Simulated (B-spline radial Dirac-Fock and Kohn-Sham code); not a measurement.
**Md⁷⁺: K-LL lines in intermediate coupling**

System: mendelevium as Md⁷⁺, [Rn] 5f8.

Method: relaxed Dirac-Fock hole states (ΔSCF) with Breit and QED corrections and a finite nucleus. Computed with an atomic code on a B-spline grid. The two-hole levels come from diagonalising the Coulomb interaction among the jj configurations; intensities are independent-particle Coulomb rates. Kinetic energies are from the vacuum level. The model has no electron correlation. Open outer shells are spectators and are not coupled to the holes. The rates lack the Breit term, which in heavy atoms raises K-L1L1 and K-L1L2. Labels follow the leading weight; the literature often keeps the label of the LS limit.

| kinetic energy (eV) | J | leading jj holes (weight) | leading LS term (weight) | intensity (%) |
| --- | --- | --- | --- | --- |
| 88204.9 | 0 | L1L1 (1.00) | ¹S0 (1.00) | 18.2 |
| 89162.8 | 1 | L1L2 (1.00) | ³P1 (0.65) | 27.2 |
| 89223.8 | 0 | L1L2 (1.00) | ³P0 (1.00) | 5.5 |
| 89996.9 | 0 | L2L2 (1.00) | ³P0 (0.66) | 2.2 |
| 95241.1 | 1 | L1L3 (1.00) | ¹P1 (0.65) | 9.4 |
| 95366.1 | 2 | L1L3 (1.00) | ³P2 (1.00) | 3.2 |
| 96192.6 | 2 | L2L3 (1.00) | ¹D2 (0.67) | 26.7 |
| 96227.4 | 1 | L2L3 (1.00) | ³P1 (1.00) | 0.3 |
| 102264.6 | 0 | L3L3 (1.00) | ¹S0 (0.66) | 0.6 |
| 102338.1 | 2 | L3L3 (1.00) | ³P2 (0.67) | 6.7 |

The strongest line, by its leading LS label ³P1, lies at 89162.8 eV. The mean weight of the leading component is 1.00 in jj and 0.80 in LS coupling, so jj labels describe these levels better.

Run: 90 s of CPU time on 1 thread of Neoverse-N1 (shared host), peak memory 0.62 GiB.
